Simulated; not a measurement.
PBE against PBE0 for W(O)2Cl2, multiplicity 3. Each level is taken at its own relaxed geometries (where no basis is named, def2-TZVP with def2 ECPs; DFT functionals carry a dispersion term only where D3 is named).

The structure compared is the lowest at PBE0 among those that both levels reach and that pass the checks made (modes over 15 cm⁻¹, clear bonding, no singlet with degenerate open orbitals and, where defined, T1 under 0.022 for singlets or 0.03 for open shells and <S²> within 0.1 of the pure value). Its geometry at PBE0:

```xyz
5

W     -0.0759    -0.0851     0.2182
O      1.2549    -0.1572    -1.1334
O      0.6638     0.1252     1.7144
Cl    -0.2508     1.8687    -0.9385
Cl    -1.5918    -1.7515     0.1393
```
Charge 0, spin multiplicity 3.

At PBE another end (same bonds; that end against this one: Cl–W 2.44 against 2.26/2.32 Å; O–W 1.72 against 1.71/1.89 Å; sorted bond angles differing by up to 62°, perhaps another electronic state; C2v) lies 3.6 kcal/mol lower; it is left out because it fails a check (borderline bonding).

```
quantity                                                                          PBE   PBE0  PBE − PBE0
------------------------------------------------------------------------------  -----  -----  ----------
formed O–O (bonds: 2 Cl–W, 1 O–O, 2 O–W) (C2) above W(O)2(Cl)2 (C1) (kcal/mol)   43.0   39.8        +3.2
mean Cl–W bond (Å)                                                              2.291  2.266      +0.025
shortest O–W bond (Å)                                                           1.706  1.682      +0.024
longest O–W bond (Å)                                                            1.887  1.898      -0.011
highest mode (cm⁻¹)                                                               996   1061         -66
harmonic zero-point energy (kcal/mol)                                            4.72   4.87       -0.15
```

Energy differences are electronic, without zero-point terms. The ab initio and DFT runs are unrestricted. Only some starts were tried; other isomers or loose complexes may lie lower. Modes are matched by rank, not by symmetry. 

PBE0 is itself an approximate functional, so these are differences between two approximations. Differences are taken before rounding.
Like structures have the same bonds, angles within 12° and torsions within 30°; open shells and d-metal species must also agree within 0.045 Å and 12 % in the top mode, and such a diatomic may not be both longer by over 0.015 Å and stiffer by over 3 % at one level, to screen out the grossest mismatches of electronic state.
Spin–orbit coupling is left out, which matters for heavy atoms. The multiplicity was held at 3; other spin states were not compared, and one may lie lower.
Bonds are judged by distance (1.2 times the sum of covalent radii, 1.32 for bridging hydrogen, 1.5 where pieces are held stiffly; atoms across a flat four-ring of two O, N, S or halogen bridges, and doubly bridged s-block atoms, are not joined).
